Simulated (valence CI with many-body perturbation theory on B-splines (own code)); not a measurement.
E1 transitions of Bh26+

Level of theory: relativistic CI+MBPT: three valence electrons over a frozen Dirac-Fock core [Xe] 4f14 5d10, radial functions for each j: 8 s, 8 p, 9 d, 9 f, 6 g, 3 h, 2 i, with the one-electron correlation potential Σ1, the two-electron term Σ2, the three-electron term Σ3, Breit, model QED; selected CI, second order for the rest (own B-spline code, finite nucleus).

The last digits are not significant, and no measured levels were compared; by estimate large intervals hold to a few tenths of a per cent, small ones and those within an open d or f shell to about a per cent. Core correlation moves these levels by up to 8100 cm⁻¹, and in measured spectra 5 to 20 % of such shifts remained as error; rates that hang on mixing are uncertain with them. The start configuration was taken from a lighter ion of the sequence.

Lines 201 to 227 of 227 in falling wavelength, among levels below 22.019 eV, chosen from the strongest by gf and those to the six lowest levels. Wavelengths and rates use the calculated energies. Electric multipoles are in the length gauge, E1 and E2 with the static RPA response of the core. Weak lines are less certain than strong ones. Lines between different terms over intervals too small for the method are left out, as are lines whose strength nearly cancels. The highest levels of a list are the least certain.

Levels are named by their leading jj configuration (3d3/2^4 stands for four electrons in 3d with j = 3/2), which in mixed levels can hold well under half, so a name can repeat and another be missing. Letters in brackets count levels of one name in rising energy.

| λ vac (Å) | Upper | Lower | A (s⁻¹) | S (a.u.) |
| --- | --- | --- | --- | --- |
| 850.2 | (5f5/2 5f7/2^2) J=3/2 [b] | (5f5/2^2 6s) J=5/2 | 2.91e+05 | 3.54e-04 |
| 843.8 | (5f5/2^2 5f7/2) J=7/2 [d] | (5f5/2^2 6s) J=9/2 | 5.63e+03 | 1.34e-05 |
| 837.1 | (5f5/2 5f7/2^2) J=9/2 [b] | (5f5/2^2 6s) J=9/2 | 3.82e+04 | 1.11e-04 |
| 836.7 | (5f7/2^2 6s) J=3/2 | (5f5/2 6s^2) J=5/2 | 2.59e+05 | 2.99e-04 |
| 824.2 | (5f7/2^3) J=9/2 | (5f5/2 5f7/2 6s) J=11/2 [a] | 1.01e+05 | 2.80e-04 |
| 809.8 | (5f5/2 5f7/2^2) J=11/2 [b] | (5f5/2^2 6s) J=9/2 | 1.73e+04 | 5.45e-05 |
| 809.2 | (5f5/2 5f7/2^2) J=5/2 [b] | (5f5/2^2 6s) J=5/2 | 9.46e+04 | 1.48e-04 |
| 805.7 | (5f5/2 5f7/2^2) J=3/2 [b] | (5f5/2^2 6s) J=3/2 | 1.03e+05 | 1.06e-04 |
| 795.4 | (5f5/2 5f7/2^2) J=5/2 [a] | (5f5/2^2 6s) J=7/2 | 5.52e+02 | 8.23e-07 |
| 787.4 | (5f5/2^2 5f7/2) J=7/2 [d] | (5f5/2^2 6s) J=7/2 | 3.30e+03 | 6.36e-06 |
| 787.1 | (5f7/2^3) J=11/2 | (5f5/2 5f7/2 6s) J=11/2 [a] | 1.57e+04 | 4.54e-05 |
| 781.5 | (5f5/2 5f7/2^2) J=9/2 [b] | (5f5/2^2 6s) J=7/2 | 2.18e+04 | 5.13e-05 |
| 768.9 | (5f5/2 5f7/2^2) J=5/2 [b] | (5f5/2^2 6s) J=3/2 | 5.23e+04 | 7.04e-05 |
| 734.2 | (5f5/2 5f7/2^2) J=7/2 [b] | (5f5/2^2 6s) J=5/2 | 3.32e+03 | 5.19e-06 |
| 691.9 | (5f5/2 5f7/2^2) J=5/2 [b] | (5f5/2^2 6s) J=7/2 | 2.17e+04 | 2.13e-05 |
| 691.8 | (5f5/2 5f7/2^2) J=7/2 [c] | (5f5/2^2 6s) J=5/2 | 1.71e+04 | 2.24e-05 |
| 675.8 | (5f5/2 5f7/2^2) J=9/2 [c] | (5f5/2^2 6s) J=9/2 | 5.70e+03 | 8.68e-06 |
| 672.7 | (5f5/2 5f7/2^2) J=7/2 [b] | (5f5/2^2 6s) J=9/2 | 2.14e+04 | 2.57e-05 |
| 643.4 | (5f7/2^3) J=3/2 | (5f5/2^2 6s) J=5/2 | 1.66e+04 | 8.74e-06 |
| 639.1 | (5f5/2 5f7/2^2) J=9/2 [c] | (5f5/2^2 6s) J=7/2 | 1.40e+04 | 1.81e-05 |
| 636.9 | (5f5/2 5f7/2^2) J=7/2 [c] | (5f5/2^2 6s) J=9/2 | 9.97e+05 | 1.02e-03 |
| 636.4 | (5f5/2 5f7/2^2) J=7/2 [b] | (5f5/2^2 6s) J=7/2 | 6.83e+03 | 6.95e-06 |
| 617.6 | (5f7/2^3) J=3/2 | (5f5/2^2 6s) J=3/2 | 3.42e+02 | 1.59e-07 |
| 616.2 | (5f7/2^3) J=9/2 | (5f5/2^2 6s) J=9/2 | 2.64e+04 | 3.04e-05 |
| 604.2 | (5f5/2 5f7/2^2) J=7/2 [c] | (5f5/2^2 6s) J=7/2 | 1.83e+05 | 1.60e-04 |
| 595.2 | (5f7/2^3) J=11/2 | (5f5/2^2 6s) J=9/2 | 6.19e+03 | 7.73e-06 |
| 585.6 | (5f7/2^3) J=9/2 | (5f5/2^2 6s) J=7/2 | 1.13e+04 | 1.12e-05 |

Cost: the calculation behind this took 3.4 min of wall time on one thread of Intel Xeon Platinum 8375C (Ice Lake). The host was shared with other jobs.
